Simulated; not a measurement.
Input:

Input:
```yaml
crystal:
  periodic: [false, false, false]
  atoms:
    - {symbol: S, position_ang: [1.47106510, -0.27219569, -0.01709509]}
    - {symbol: S, position_ang: [-0.32404961, 0.68570011, -0.02925419]}
    - {symbol: H, position_ang: [-1.16985901, -0.36505757, -0.04227671]}
basis:
  gaussian:
    orbitals: def2-TZVP
hamiltonian:
  xc: b3lyp
  dispersion: d3bj
total_charge: -1
relax: {f_tol: 0.002, max_steps: 150}
```

Problem. Predict the final energy.

Solution. -797.08774 Eh (B3LYP-D3(BJ)/def2-TZVP). The basis has 80 functions.
